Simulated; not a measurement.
H₂N (SMILES [NH2-]), charge -1, singlet, geometry from GFN2-xTB (a gas-phase anion, which may not be bound at this level); the program with PBE/cc-pVDZ.

Starting point, a job that works:

Here is a job for the program.
Input:
```yaml
crystal:
  periodic: [false, false, false]
  atoms:
    - {symbol: N, position_ang: [-0.00186075, 0.10526655, 0.10524874]}
    - {symbol: H, position_ang: [0.81703017, -0.33632412, -0.38615523]}
    - {symbol: H, position_ang: [-0.80400491, -0.40054172, -0.35058595]}
basis:
  gaussian:
    orbitals: cc-pVDZ
hamiltonian:
  xc: pbe
total_charge: -1
```

It converges to -55.76637 Eh.

Edit:
```diff
-    - {symbol: H, position_ang: [0.81703017, -0.33632412, -0.38615523]}
+    - {symbol: H, position_ang: [0.24380653, -0.02721065, -0.04217245]}
```

Predict the outcome of the edited job.

Two atoms were placed far too close. The run ends without an error, but with the wrong result: -52.47165 Eh against -55.76637 Eh for the correct input (3.29 Eh).

Edit:
```diff
   xc: pbe
-total_charge: -1
+total_charge: -1.5
```

What happens when this is run?

The charge isn't a whole number. The program stops before any SCF cycle: `Error: invalid value for 'total_charge': a molecule in open space takes a whole number`.

Edit:
Input:
```diff
   gaussian:
-    orbitals: cc-pVDZ
+    orbitals_basis: cc-pVDZ
 hamiltonian:
```

Predict the outcome of the edited job.

A key is misspelt. The program stops before any SCF cycle: `Error: YAML parse error: error: line 9 column 5: unknown field 'orbitals_basis', expected one of orbitals, fitting, final_grid, nuclear_model, ghost_atoms, point_charges, symmetry_tolerance_ang, pivot_positions_ang, initial_orbitals, maximum_overlap, occupatio`.

Edit:
Input:
```diff
 hamiltonian:
-  xc: pbe
+  xc: peb
 total_charge: -1
```

What does the program do after this edit?

The functional is misspelt as peb. The program stops before any SCF cycle: `Error: YAML parse error: error: line 11 column 7: hamiltonian.xc: unknown variant 'peb', expected one of 'lda', 'lda-pw', 'pw92', 'pbe', 'pbesol', 'rpbe', 'revpbe', 'blyp', 'pbe0', 'revpbe0', 'b3lyp', 'b3lyp5', 'hse06', 'wpbeh', 'hiss', 'lc_wpbe', 'cam_b3lyp',`.
